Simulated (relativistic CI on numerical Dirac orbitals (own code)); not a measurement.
Forbidden transitions in Bk⁵²⁺

Calculated at this level of theory: Dirac-Coulomb-Breit CI, KLI orbitals optimised for each configuration, model QED (radiative potential, 1s self-energy scaled to tabulated hydrogen-like ionisation energies), unscaled Slater integrals (own radial code, finite nucleus).

Configuration list (outside the closed core [Ar] 3d10): 4s²4p⁶4d⁹, 4s²4p⁶4d⁸4f, 4s²4p⁵4d¹⁰, 4s²4p⁵4d⁹4f, 4s4p⁶4d¹⁰, 4s4p⁶4d⁹4f, 4s²4p⁶4d⁸5s, 4s²4p⁶4d⁷4f5s, 4s²4p⁶4d⁸5p, 4s²4p⁵4d⁹5s, 4s²4p⁶4d⁸5f, 4s²4p⁶4d⁷5s5p, 4p⁶4d¹⁰4f, 4s²4p⁵4d⁹5d, 4s4p⁶4d⁹5s, 4s²4p⁶4d⁸6p, 4p⁶4d¹⁰5p, 4p⁶4d⁹4f², 4p⁶4d⁸4f³, 4p⁵4d¹⁰4f², 4p⁵4d⁹4f³, 4p⁶4d⁸4f²5s, 4p⁶4d¹⁰5s, 4p⁵4d¹⁰4f5s, 4p⁶4d⁹5s², 4p⁶4d⁸4f5s², 4p⁵4d¹⁰5s², 4p⁵4d⁹4f5s². Double excitations out of closed p, d and f shells are left out; levels of such configurations are missing from the list, as are those of other unlisted configurations, and high levels can miss mixing partners. These lack a partner that the ground configuration has and come out too high: 4s²4p⁶4d⁸5p, 4s²4p⁵4d⁹5s, 4s²4p⁶4d⁸5f, 4s²4p⁵4d⁹5d, 4s²4p⁶4d⁸6p.

| λ vac (nm) | Lower | Upper | Type | A (s⁻¹) | E lower (eV) | E upper (eV) |
| --- | --- | --- | --- | --- | --- | --- |
| 3.7772 | 4s²4p⁶4d⁹ ²D5/2 [1] | 4s²4p⁶4d⁸4f ²G°9/2 [16] | M2 | 2.43e+05 | 0.000 | 328.239 |
| 14.936 | 4s²4p⁶4d⁸4f ⁴H°11/2 [9] | 4s²4p⁶4d⁸4f ²I°11/2 [44] | M1 | 1.02e+06 | 312.375 | 395.388 |
| 15.721 | 4s²4p⁶4d⁸4f ²H°9/2 [12] | 4s²4p⁶4d⁸4f ²H°9/2 [47] | M1 | 6.25e+05 | 319.309 | 398.174 |
| 16.100 | 4s²4p⁶4d⁸4f ⁴H°13/2 [19] | 4s²4p⁶4d⁸4f ⁴G°11/2 [57] | M1 | 7.90e+05 | 330.352 | 407.362 |
| 16.233 | 4s²4p⁶4d⁸4f ⁴I°15/2 [14] | 4s²4p⁶4d⁸4f ²K°15/2 [54] | M1 | 9.96e+05 | 326.995 | 403.374 |
| 16.558 | 4s²4p⁶4d⁸4f ⁴G°9/2 [7] | 4s²4p⁶4d⁸4f ²G°9/2 [38] | M1 | 7.43e+05 | 310.314 | 385.194 |
| 16.764 | 4s²4p⁶4d⁸4f ²H°11/2 [21] | 4s²4p⁶4d⁸4f ²H°9/2 [58] | M1 | 1.41e+06 | 333.866 | 407.824 |
| 16.784 | 4s²4p⁶4d⁸4f ²I°13/2 [6] | 4s²4p⁶4d⁸4f ²K°13/2 [37] | M1 | 9.48e+05 | 308.842 | 382.714 |
| 16.788 | 4s²4p⁶4d⁸4f ²G°9/2 [16] | 4s²4p⁶4d⁸4f ⁴H°11/2 [52] | M1 | 4.96e+05 | 328.239 | 402.094 |
| 16.869 | 4s²4p⁶4d⁸4f ²H°11/2 [21] | 4s²4p⁶4d⁸4f ⁴G°11/2 [57] | M1 | 7.96e+05 | 333.866 | 407.362 |
| 17.092 | 4s²4p⁶4d⁸4f ⁴I°15/2 [14] | 4s²4p⁶4d⁸4f ⁴I°13/2 [49] | M1 | 3.52e+06 | 326.995 | 399.536 |
| 17.116 | 4s²4p⁶4d⁹ ²D5/2 [1] | 4s²4p⁶4d⁹ ²D3/2 [2] | M1 | 3.19e+06 | 0.000 | 72.439 |
| 17.282 | 4s²4p⁶4d⁸4f ⁴H°13/2 [19] | 4s²4p⁶4d⁸4f ⁴H°11/2 [52] | M1 | 2.58e+06 | 330.352 | 402.094 |
| 17.601 | 4s²4p⁶4d⁸4f ²I°13/2 [6] | 4s²4p⁶4d⁸4f ⁴I°11/2 [33] | M1 | 3.58e+06 | 308.842 | 379.282 |
| 17.724 | 4s²4p⁶4d⁸4f ⁴G°9/2 [7] | 4s²4p⁶4d⁸4f ⁴H°9/2 [35] | M1 | 4.40e+05 | 310.314 | 380.268 |
| 18.136 | 4s²4p⁶4d⁸4f ²G°9/2 [16] | 4s²4p⁶4d⁸4f ⁴F°9/2 [46] | M1 | 7.79e+05 | 328.239 | 396.604 |
| 18.165 | 4s²4p⁶4d⁸4f ²G°9/2 [22] | 4s²4p⁶4d⁸4f ²H°9/2 [58] | M1 | 1.44e+06 | 339.568 | 407.824 |
| 18.262 | 4s²4p⁶4d⁸4f ⁴H°11/2 [9] | 4s²4p⁶4d⁸4f ⁴H°9/2 [35] | M1 | 2.91e+06 | 312.375 | 380.268 |
| 18.818 | 4s²4p⁶4d⁸4f ²H°9/2 [12] | 4s²4p⁶4d⁸4f ²G°9/2 [38] | M1 | 9.10e+05 | 319.309 | 385.194 |
| 19.243 | 4s²4p⁶4d⁸4f ⁴G°11/2 [24] | 4s²4p⁶4d⁸4f ⁴G°11/2 [57] | M1 | 7.62e+05 | 342.932 | 407.362 |

Terms are leading LS components. Brackets give the number of a level in order of energy, since labels repeat. The list gives strong lines, with weight on those to low levels, among the lowest 400 of 6322 levels, so that lines to higher ones, which can be the strongest, are missing. Levels whose partners in the same complex of configurations lie outside the list can be far off, and so can their lines. Rates are taken at the computed energies, electric ones in the length gauge.

At this charge energies of transitions that change n are usually good to better than 1 %, and those within a shell (Δn = 0) to a few per cent.

LS names give the leading component of a level, which can be under half, so a name can repeat, a term be missing and a line seem to break the LS rules.

Cost: the run behind this took 9.3 s of wall time on one thread of Arm Neoverse V1. The host was shared, so the time is rough.
